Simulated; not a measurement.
Reactions of `O[SiH2][SiH](O)[SiH3]`.

Gas-phase electronic energies from the program, PBE0-D4/def2-TZVP geometries. CCSD(T)/CBS is the MP2 limit (def2-TZVPP, def2-QZVPP) plus CCSD(T) − MP2 in def2-TZVPP, frozen cores. This one scheme is used for every species. Functionals use def2-TZVPP. Each species was taken in one conformer, which may not be the lowest. Close contacts that the SMILES don't draw, and that count in the energies: H···B 1.34 Å in `BB[SiH2]O`.

```csv
reaction,PBE0-D4 (kcal/mol),CCSD(T)/CBS(def2) (kcal/mol)
`O[SiH2][SiH](O)[SiH3]` + `BBO` → `BB[SiH2]O` + `O[SiH](O)[SiH3]`,-0.9,-1.3
`O[SiH2][SiH](O)[SiH3]` + H–F → `O[SiH](F)[SiH3]` + silanol,-33.1,-37.1
`O[SiH2][SiH](O)[SiH3]` + `BO[SiH](C)F` → `C[SiH](F)O[SiH2]O` + `B[SiH](O)[SiH3]`,5.6,3.4
`O[SiH2][SiH](O)[SiH3]` + `NC(=O)S` → `O=C(S)N[SiH3]` + `O[SiH2][SiH2]O`,-8.5,-12.9
`O[SiH2][SiH](O)[SiH3]` + CH₄ → `C[SiH](O)[SiH2]O` + SiH₄,2.0,-0.1
`O[SiH2][SiH](O)[SiH3]` → `O[SiH2][SiH3]` + `O[SiH]`,46.6,42.4
`O[SiH2][SiH](O)[SiH3]` + CH₃OH → `OC[SiH](O)[SiH3]` + silanol,3.7,1.7
`O[SiH2][SiH](O)[SiH3]` + `FBS` → `O[SiH2]SBF` + `O[SiH2][SiH3]`,-15.3,-17.3
`O[SiH2][SiH](O)[SiH3]` → `O[SiH2]O[SiH2][SiH3]`,-28.9,-33.3
`O[SiH2][SiH](O)[SiH3]` + `COB(O)S` → `COB(S)O[SiH3]` + `O[SiH2][SiH2]O`,-16.0,-20.5
```

Largest T1 diagnostic: 0.016, for `O[SiH]`.

Wall times of runs on species here: PBE0-D4/def2-TZVP vibrational analysis (15 runs), 1.2 s to 5 min each. They ran on 2 to 4 threads of AMD EPYC 7R13 or Arm Neoverse V2 (where recorded), plus one NVIDIA H100 GPU for one of the runs. Some shared hosts and GPUs; development build.
